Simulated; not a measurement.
Reactions of `[CH3][Zr]12345678([Cl])([CH]9[CH]1[CH]2[CH]3[CH]94)[CH]1[CH]5[CH]6[CH]7[CH]18`.

Program: an electronic-structure code. Geometries: PBE0-D4/def2-TZVP. ΔE: electronic, gas phase. CCSD(T)/CBS adds triple-zeta CCSD(T) − MP2 to the extrapolated MP2 energy (def2 sets, frozen cores). This one scheme is used for every species. DFT in def2-TZVPP. B3LYP here is the variant with VWN-RPA as its local correlation; programs differ in this. Elements past krypton have def2 core potentials. For Zr outer-core shells are correlated without core-valence functions, which leaves a few kJ/mol of doubt a bond. One conformer a species, not always the lowest.

| reaction | B97M-V (kcal/mol) | B3LYP-D4 (kcal/mol) | revPBE-D4 (kcal/mol) | CCSD(T)/CBS(def2) (kcal/mol) |
| --- | --- | --- | --- | --- |
| `[CH3][Zr]12345678([Cl])([C@H]9[C@@H]1[C@@H]2[C@@H]3[C@H]94)[C@H]1[C@@H]5[C@@H]6[C@@H]7[C@H]18` + H₂O → `[CH3][Zr]12345678([OH])([C@H]9[C@@H]1[C@@H]2[C@@H]3[C@H]94)[C@H]1[C@@H]5[C@@H]6[C@@H]7[C@H]18` + HCl | 14.2 | 13.4 | 13.5 | 15.7 |
| `[CH3][Zr]12345678([Cl])([C@H]9[C@@H]1[C@@H]2[C@@H]3[C@H]94)[C@H]1[C@@H]5[C@@H]6[C@@H]7[C@H]18` + H₂O → `[OH][Zr]12345678([Cl])([C@H]9[C@@H]1[C@@H]2[C@@H]3[C@H]94)[C@H]1[C@@H]5[C@@H]6[C@@H]7[C@H]18` + CH₄ | -38.4 | -37.8 | -35.8 | -33.7 |
| `[CH3][Zr]12345678([Cl])([C@H]9[C@@H]1[C@@H]2[C@@H]3[C@H]94)[C@H]1[C@@H]5[C@@H]6[C@@H]7[C@H]18` + H–F → `[F][Zr]12345678([Cl])([C@H]9[C@@H]1[C@@H]2[C@@H]3[C@H]94)[C@H]1[C@@H]5[C@@H]6[C@@H]7[C@H]18` + CH₄ | -54.0 | -52.2 | -49.5 | -46.9 |
| `[CH3][Zr]12345678([Cl])([C@H]9[C@@H]1[C@@H]2[C@@H]3[C@H]94)[C@H]1[C@@H]5[C@@H]6[C@@H]7[C@H]18` + H–F → `[CH3][Zr]12345678([F])([C@H]9[C@@H]1[C@@H]2[C@@H]3[C@H]94)[C@H]1[C@@H]5[C@@H]6[C@@H]7[C@H]18` + HCl | -1.7 | -1.3 | -0.6 | 2.3 |
| `[CH3][Zr]12345678([Cl])([C@H]9[C@@H]1[C@@H]2[C@@H]3[C@H]94)[C@H]1[C@@H]5[C@@H]6[C@@H]7[C@H]18` + HCl → `[Cl][Zr]12345678([Cl])([C@H]9[C@@H]1[C@@H]2[C@@H]3[C@H]94)[C@H]1[C@@H]5[C@@H]6[C@@H]7[C@H]18` + CH₄ | -51.1 | -50.0 | -48.2 | -48.4 |

Largest T1 diagnostic: 0.013, for `[OH][Zr]12345678([Cl])([C@H]9[C@@H]1[C@@H]2[C@@H]3[C@H]94)[C@H]1[C@@H]5[C@@H]6[C@@H]7[C@H]18`.

Wall-clock times of runs on species here (2 to 27 atoms): PBE0-D4/def2-TZVP vibrational analysis (4 runs), 0.8 to 1.7 s each on 2 threads; PBE0-D4/def2-TZVPP single point (10 runs), 0.15 to 12 s each on 2 to 11 threads, plus one NVIDIA H100 GPU for 6 of the runs; B97M-V/def2-TZVPP single point (10 runs), 0.45 to 13 s each on 2 to 11 threads, plus one NVIDIA H100 GPU for 6 of the runs; CCSD(T)/def2-TZVPP single point (10 runs), 0.25 s to 1.9 min each on 2 to 11 threads, plus one NVIDIA H100 GPU for 6 of the runs. The processor was AMD EPYC 7R13 (where recorded). Some hosts were shared, and the program was a development build.
